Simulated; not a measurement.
Question: Charge is removed step by step from the 4s down level of the arsenic ion As+, starting from [Ar] 3d10 4s(up 1, down 1) 4p2. All-electron calculation, scalar-relativistic Kohn-Sham, BLYP, spin-polarised, spherical densities, finite nucleus; open shells are filled with parallel spins first; Fermi nuclear charge, rms radius 4.0968 fm. Program: a radial shooting solver on a logarithmic mesh with Libxc functionals. At the starting occupation the eigenvalue is -22.338 eV. Estimate the energy to remove one whole electron from this level, the eigenvalue at the end, and how far E(n) bends from a straight line.

Answer: Delta-SCF 27.399 eV; final eigenvalue -32.557 eV; the deviation from the straight line is -1.285 eV at 0.5 electron removed, the largest on the grid computed. Slater's transition state (half an electron removed) gives 27.368 eV. Integrating minus the eigenvalue over the occupation (Janak's theorem) gives 27.401 eV. In this scalar-relativistic scheme the density is built from large components alone, so the theorem holds only approximately. The mean slope of the eigenvalue, de/dn, is 10.2 eV per electron.

Cost: 11 timed runs behind this took 0.25 to 0.29 s of wall time each (median 0.28 s), on one thread (processor not recorded).
